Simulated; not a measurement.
Computed with an electronic-structure code on PBE0-D4/def2-TZVP structures; ΔE is electronic, products minus reactants. CCSD(T)/CBS adds triple-zeta CCSD(T) − MP2 to the extrapolated MP2 energy (def2 sets, frozen cores). DFT in def2-TZVPP. B3LYP here is the variant with VWN-RPA as its local correlation; programs differ in this. For Se outer-core shells are correlated without core-valence functions, which leaves a few kJ/mol of doubt a bond. Scalar relativity is left out up to krypton. One conformer a species, not always the lowest.

Consider the redistribution: `[SiH3]C[SiH2][SeH]` + `COC1[SiH2][SiH2]1` → `CO[SiH2][SeH]` + `[SiH3]CC1[SiH2][SiH2]1`.

```json
{"level": "PBE-D4", "ΔE (kJ/mol)": "-113.4", "difference from CCSD(T)/CBS": "17.9"}
{"level": "r2SCAN-D4", "ΔE (kJ/mol)": "-123.9", "difference from CCSD(T)/CBS": "7.4"}
{"level": "PBE0-D4", "ΔE (kJ/mol)": "-120.3", "difference from CCSD(T)/CBS": "11.0"}
{"level": "B3LYP-D4", "ΔE (kJ/mol)": "-126.3", "difference from CCSD(T)/CBS": "5.0"}
{"level": "ωB97X-V", "ΔE (kJ/mol)": "-125.8", "difference from CCSD(T)/CBS": "5.5"}
{"level": "ωB97M-V", "ΔE (kJ/mol)": "-126.6", "difference from CCSD(T)/CBS": "4.7"}
{"level": "B2PLYP", "ΔE (kJ/mol)": "-131.5", "difference from CCSD(T)/CBS": "-0.2"}
{"level": "PBE", "ΔE (kJ/mol)": "-113.9", "difference from CCSD(T)/CBS": "17.4"}
{"level": "r2SCAN", "ΔE (kJ/mol)": "-123.9", "difference from CCSD(T)/CBS": "7.4"}
{"level": "PBE0", "ΔE (kJ/mol)": "-120.8", "difference from CCSD(T)/CBS": "10.5"}
{"level": "B3LYP", "ΔE (kJ/mol)": "-127.2", "difference from CCSD(T)/CBS": "4.1"}
{"level": "HF/def2-TZVPP", "ΔE (kJ/mol)": "-142.5", "difference from CCSD(T)/CBS": "-11.2"}
{"level": "MP2/def2-TZVPP", "ΔE (kJ/mol)": "-137.0", "difference from CCSD(T)/CBS": "-5.7"}
{"level": "SCS-MP2/def2-TZVPP", "ΔE (kJ/mol)": "-136.9", "difference from CCSD(T)/CBS": "-5.6"}
{"level": "CCSD/def2-TZVPP", "ΔE (kJ/mol)": "-132.6", "difference from CCSD(T)/CBS": "-1.3"}
{"level": "CCSD(T)/def2-TZVPP", "ΔE (kJ/mol)": "-130.0", "difference from CCSD(T)/CBS": "1.3"}
{"level": "HF/def2-QZVPP", "ΔE (kJ/mol)": "-143.8", "difference from CCSD(T)/CBS": "-12.5"}
{"level": "MP2/def2-QZVPP", "ΔE (kJ/mol)": "-138.2", "difference from CCSD(T)/CBS": "-6.9"}
{"level": "SCS-MP2/def2-QZVPP", "ΔE (kJ/mol)": "-138.1", "difference from CCSD(T)/CBS": "-6.8"}
{"level": "HF/CBS(def2)", "ΔE (kJ/mol)": "-144.0", "difference from CCSD(T)/CBS": "-12.7"}
{"level": "MP2/CBS(def2)", "ΔE (kJ/mol)": "-138.3", "difference from CCSD(T)/CBS": "-7.0"}
{"level": "CCSD/CBS(def2)", "ΔE (kJ/mol)": "-133.9", "difference from CCSD(T)/CBS": "-2.6"}
{"level": "CCSD(T)/CBS", "ΔE (kJ/mol)": "-131.3", "difference from CCSD(T)/CBS": "0"}
```

Largest T1 diagnostic among the species: 0.013.

In def2-TZVPP, CCSD(T) changes the Hartree–Fock value by +12.5 kJ/mol (the triples alone add +2.6 kJ/mol) and MP2 changes it by +5.5 kJ/mol. From PBE to PBE0 (25 % exact exchange), in def2-TZVPP and without D4, ΔE moves by −6.9 kJ/mol.

CCSD(T)/CBS has its own doubt, a few kJ/mol and more with outer-core shells, so smaller differences from it don't rank the levels.

Wall times of runs on species here (10 to 15 atoms): PBE-D4/def2-TZVPP single point (4 runs), 2.1 to 3 s each on 2 to 4 threads, plus one NVIDIA H100 GPU for one of the runs; r2SCAN-D4/def2-TZVPP single point (4 runs), 2.1 to 4.6 s each on 2 to 4 threads, plus one NVIDIA H100 GPU for one of the runs; wB97X-V/def2-TZVPP single point (4 runs), 2.9 to 8 s each on 2 to 4 threads, plus one NVIDIA H100 GPU for one of the runs; wB97M-V/def2-TZVPP single point (4 runs), 3.5 to 11 s each on 2 to 4 threads, plus one NVIDIA H100 GPU for one of the runs; PBE0-D4/def2-TZVP relaxation (4 runs), 11 to 33 s each on 2 to 4 threads, plus one NVIDIA H100 GPU for one of the runs; PBE0-D4/def2-TZVP vibrational analysis (3 runs), 2.2 to 3 min each on 4 threads. They ran on various AMD EPYC, Arm Neoverse and Intel Xeon processors. The hosts and some GPUs were shared, so the times are rough. The program was a development build.
